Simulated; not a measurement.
All-electron atom: Pa+ in [Rn] 5f1.5 7s2 7p0.5 (fractional occupations, a model configuration). Calculated with a radial shooting solver on a logarithmic mesh with Libxc functionals: scalar-relativistic Kohn-Sham, PBE, spin-polarised, spherical densities, point nucleus; open shells are filled with parallel spins first (spin-orbit coupling, left out, can overturn this in heavy ions).

Normalised radial functions P(r) = r R(r), r in bohr:

```
   r/bohr * 6p down, o 5f down, + 7s down (the largest magnitude, 0.875, reaches the edge; | marks zero, & curves that meet)
 0.002794                             &+
 0.004552                             o*+
 0.007356                             o&
  0.01198                             o+ *
  0.01952                            +o   *
   0.0318                           + o    *
   0.0518                            +|o*
  0.08372                        *    | +o
   0.1364                        *    | +     o
   0.2222                         +   |      *     o
   0.3619                             +   *  o
   0.5896               * o           |     +
   0.9529   o                  +      |   *
    1.552      o                 +    |                          *
    2.529                  o          |              +*
    4.119                          o  |  *             +
    6.711                             &   +
    10.85                             &
```

6p down: eigenvalue -31.554 eV, 4 radial nodes at r = 0.0604, 0.172, 0.397, 0.905 bohr, <r> = 1.83 bohr, 90 % of the charge inside 2.62 bohr. 5f down (empty): eigenvalue -11.897 eV, 1 radial node at r = 0.449 bohr, <r> = 1.49 bohr, 90 % of the charge inside 2.41 bohr. 7s down: eigenvalue -10.497 eV, 6 radial nodes at r = 0.0157, 0.0643, 0.165, 0.362, 0.772, 1.77 bohr, <r> = 3.65 bohr, 90 % of the charge inside 5.21 bohr.

Timing: the run behind this took 0.38 s (wall time) on one thread (processor not recorded).
